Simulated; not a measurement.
`O=CCBCl` + `C[SeH]` → `C[Se]BCl` + `CC=O` at 500 K and 1 bar (ligand exchange at a B–C bond).

Isolated molecules relaxed with PBE0-D4/def2-TZVP; ΔE leaves out vibrations. CCSD(T)/CBS is the MP2 limit (def2-TZVPP, def2-QZVPP) plus CCSD(T) − MP2 in def2-TZVPP, frozen cores. This one scheme is used for every species. For Se outer-core shells are correlated without core-valence functions, which leaves a few kJ/mol of doubt a bond. Scalar relativity is left out up to krypton. Each species was taken in one conformer, which may not be the lowest.

```json
{"species": "`O=CCBCl`", "CCSD(T)/CBS energy (Eh)": "-638.27795", "H − E (kJ/mol)": "196.9", "S (J/(mol·K))": "383.5"}
{"species": "`C[SeH]`", "CCSD(T)/CBS energy (Eh)": "-2441.15625", "H − E (kJ/mol)": "142.1", "S (J/(mol·K))": "299.3"}
{"species": "`C[Se]BCl`", "CCSD(T)/CBS energy (Eh)": "-2925.79549", "H − E (kJ/mol)": "174.4", "S (J/(mol·K))": "387.6"}
{"species": "`CC=O`", "CCSD(T)/CBS energy (Eh)": "-153.66816", "H − E (kJ/mol)": "171.9", "S (J/(mol·K))": "295.9"}
```

H − E and S are ideal-gas, rigid-rotor, harmonic terms from PBE0-D4/def2-TZVP, for one conformer and one mirror image of each species. 1 Eh = 2625.50 kJ/mol, R = 8.31446 J/(mol·K).

**Question.** By hand: ΔE, ΔH, ΔS and ΔG.

**Answer.** ΔE = (-2925.79549) + (-153.66816) − (-638.27795) − (-2441.15625) = -0.02945 Eh = -77.3 kJ/mol. Δ(H − E) = 174.4 + 171.9 − 196.9 − 142.1 = 7.3, so ΔH = -70.0 kJ/mol. ΔS = 387.6 + 295.9 − 383.5 − 299.3 = 0.7 J/(mol·K). ΔG = -70.0 − 500 × (0.7)/1000 = -70.3 kJ/mol.

**Question.** By hand: the equilibrium constant, and the temperature at which ΔG would vanish if ΔH and ΔS stayed fixed.

**Answer.** log₁₀ K = −ΔG/(RT ln 10) = 7.3. ΔH and −TΔS have one sign here, so there is no such temperature.

The number of gas molecules stays the same, so ΔS is small and ΔH decides. A doubt of 5 kJ/mol in ΔE shifts log₁₀ K by 0.5 here. Other conformers and mirror images would add mixing entropy, several J/(mol·K) or more a flexible species. Modes under 60 cm⁻¹, often nearly free rotors, make the harmonic entropy too high. These are equilibria of isolated gas molecules and say nothing of rates. Largest T1 diagnostic: 0.014 (customary marks: 0.02 for closed shells, 0.045 for open ones).

ΔS is within the doubt of such terms, so its sign, and with it that verdict, could turn.

Wall times of runs on species here (6 to 9 atoms): PBE0-D4/def2-TZVPP single point (4 runs), 0.75 to 3.2 s each; MP2/def2-QZVPP single point (3 runs), 9.5 to 23 s each; PBE0-D4/def2-TZVP relaxation (4 runs), 9.5 to 76 s each; CCSD(T)/def2-TZVPP single point (4 runs), 8.5 s to 2 min each; PBE0-D4/def2-TZVP vibrational analysis (4 runs), 21 s to 2.4 min each. They ran on 2 to 4 threads of Arm Neoverse V1 or Arm Neoverse V2 (where recorded). Some hosts were shared, so the times are rough. The program was a development build.
